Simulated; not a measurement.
`C[O][SnH2][CH]=N` + NH₃ → `C[O][SnH2][NH2]` + `C=N`  (ligand exchange at the Sn–C bond)

Computed with an electronic-structure code on PBE0-D4/def2-TZVP structures; ΔE is electronic, products minus reactants. CBS: MP2 limit from def2 TZ/QZ plus the TZ coupled-cluster correction, frozen cores. This one scheme is used for every species. DFT in def2-TZVPP. B3LYP here is the variant with VWN-RPA as its local correlation; programs differ in this. def2 core potentials past Kr. For Sn outer-core shells are correlated without core-valence functions, which leaves a few kJ/mol of doubt a bond. Each species was taken in one conformer, which may not be the lowest.

| level | ΔE (kcal/mol) | difference from CCSD(T)/CBS |
| --- | --- | --- |
| LDA (SPW92) | -1.6 | 3.2 |
| PBE-D4 | -2.4 | 2.4 |
| revPBE-D4 | -2.5 | 2.3 |
| r2SCAN-D4 | -3.4 | 1.4 |
| B3LYP-D4 | -3.9 | 0.9 |
| r2SCAN0-D4 | -4.0 | 0.8 |
| BHLYP-D4 | -5.1 | -0.3 |
| CCSD/def2-SVP | -4.9 | -0.1 |
| MP2/def2-QZVPP | -4.9 | -0.1 |
| MP2/CBS(def2) | -4.9 | -0.1 |
| CCSD(T)/CBS | -4.8 | 0 |

Largest T1 diagnostic among the species: 0.014.

In def2-TZVPP, CCSD(T) changes the Hartree–Fock value by +3.6 kcal/mol (the triples alone add +0.6 kcal/mol) and MP2 changes it by +3.4 kcal/mol. From BLYP to BHLYP (50 % exact exchange), in def2-TZVPP and without D4, ΔE moves by −2.0 kcal/mol.

CCSD(T)/CBS has its own doubt, a few kJ/mol and more with outer-core shells, so smaller differences from it don't rank the levels.

Wall times of runs on species here (4 to 12 atoms): revPBE-D4/def2-TZVPP single point (4 runs), 0.56 to 2.4 s each; CCSD(T)/def2-TZVPP single point (4 runs), 1.6 s to 10 min each. They ran on 2 to 4 threads of various AMD EPYC and Arm Neoverse processors (where recorded). Some hosts were shared with other jobs. The program was a development build.
